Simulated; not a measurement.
All-electron atom: neutral aluminium in [Ne] 3s2 4p1 (not the ground configuration).

All-electron calculation, non-relativistic Kohn-Sham, PBE, spin-polarised, spherical densities, point nucleus; open shells are filled with parallel spins first. Program: a radial shooting solver on a logarithmic mesh with Libxc functionals.

Energy parts (eV):
part                      energy
total                  -6587.654
kinetic                 6577.278
electron-nucleus      -15677.024
Hartree                 3009.184
exchange-correlation    -497.093

Orbitals (lengths in bohr, moments of r in powers of bohr; r(max) is where P^2 peaks):
orbital  occ.  eigenvalue (eV)    <r^2>   r(max)      <r^4>   <1/r>
1s up       1        -1512.727  0.01956  0.07870  0.0009907   12.58
1s down     1        -1512.720  0.01956  0.07870  0.0009906   12.58
2s up       1        -112.6389   0.4724   0.4980     0.4196   2.330
2s down     1        -112.6296   0.4724   0.4980     0.4195   2.330
2p up       3         -74.6166   0.4630   0.4290     0.4917   2.208
2p down     3         -74.6050   0.4629   0.4290     0.4914   2.208
3s up       1         -11.5382    6.587    2.024      71.92  0.5622
3s down     1         -11.4838    6.672    2.025      74.57  0.5603
4p up       1          -1.2463    97.85    8.724      13710  0.1340

The highest occupied level is 4p up at -1.246 eV. Spin moment in Bohr magnetons: 1. Summed over all electrons, <r^2> = 114.9 bohr^2, which gives a Langevin (diamagnetic) susceptibility term of -91 x 10^-6 cm^3/mol. The density falls to 0.001 e/bohr^3 at r = 3.90 bohr.

Cost: the calculation behind this needed 0.16 s on one thread (processor not recorded).
